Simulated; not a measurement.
Input:

Input:
```yaml
crystal:
  periodic: [false, false, false]
  atoms:
    - {symbol: Ge, position_ang: [-0.00000000, -0.00000000, -1.13240811]}
    - {symbol: Ge, position_ang: [0.00000000, 0.00000000, 1.05062557]}
    - {symbol: H, position_ang: [0.00000000, 0.00000000, 2.61704156]}
basis:
  gaussian:
    orbitals: def2-TZVPD
hamiltonian:
  xc: {name: B3LYP}
total_charge: -1
output: {forces: true}
```

Problem. Which total energy does the run end on?

Solution. -4154.70254 Eh (B3LYP/def2-TZVPD). The basis has 117 functions.

It need not be the lowest isomer of its formula. Whether it binds its extra electron was not tested at this geometry.
